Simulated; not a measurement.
PBE against CCSD(T) for [MgCl]+. Each level is taken at its own relaxed geometries (where no basis is named, def2-TZVP; correlated levels with the program's default frozen cores; DFT functionals carry a dispersion term only where D3 is named).

The structure compared is the lowest at CCSD(T) among those that both levels reach and that pass the checks made (modes over 15 cm⁻¹, clear bonding, no singlet with degenerate open orbitals and, where defined, T1 under 0.022 for singlets or 0.03 for open shells and <S²> within 0.1 of the pure value). Its geometry at CCSD(T):

```xyz
2

Mg    -0.6203    -0.6097    -0.6039
Cl     0.6203     0.6097     0.6039
```
Charge +1, spin multiplicity 1.

```tsv
quantity	HF/6-31G*	HF/STO-3G	PBE	r2SCAN	r2SCANh	PBE0	CAM-B3LYP	CCSD(T)
triplet above singlet (kcal/mol)	-	60.7	___	62.9	62.0	60.7	59.2	60.6
mean Cl–Mg bond of the singlet (Å)	2.128	2.053	___	2.110	2.107	2.108	2.103	2.118
highest mode of the singlet (cm⁻¹)	562	689	___	556	560	553	558	551
```

**Question.** Estimate the withheld PBE values from the levels shown.

**Answer.** 
- triplet above singlet (kcal/mol), PBE: 61.9
- mean Cl–Mg bond of the singlet (Å), PBE: 2.125
- highest mode of the singlet (cm⁻¹), PBE: 530

PBE − CCSD(T): triplet above singlet (kcal/mol) +1.3; mean Cl–Mg bond of the singlet (Å) +0.008; highest mode of the singlet (cm⁻¹) -21.

A dash: that level gave no like point that passes the checks.

Energy differences are electronic, without zero-point terms. Open shells are unrestricted. Singlets are restricted at CCSD(T). Singlets are unrestricted at HF/STO-3G, PBE, r2SCAN, r2SCANh, PBE0, CAM-B3LYP, HF/6-31G*. CCSD(T) started from a stationary point reached with r2SCANh/def2-TZVP. The multiplicity alone is fixed; the levels may sit in different spatial states. 

CCSD(T) is a level with limits of its own, so these are differences from it and not errors. Differences are taken before rounding.
Like structures have the same bonds, angles within 12° and torsions within 30°; open shells and d-metal species must also agree within 0.045 Å and 12 % in the top mode, and such a diatomic may not be both longer by over 0.015 Å and stiffer by over 3 % at one level, to screen out the grossest mismatches of electronic state.
CCSD(T): Frozen core orbitals: 6, fewer than the noble-gas cores hold.
Bonds are judged by distance (1.2 times the sum of covalent radii, 1.32 for bridging hydrogen, 1.5 where pieces are held stiffly; atoms across a flat four-ring of two O, N, S or halogen bridges, and doubly bridged s-block atoms, are not joined).
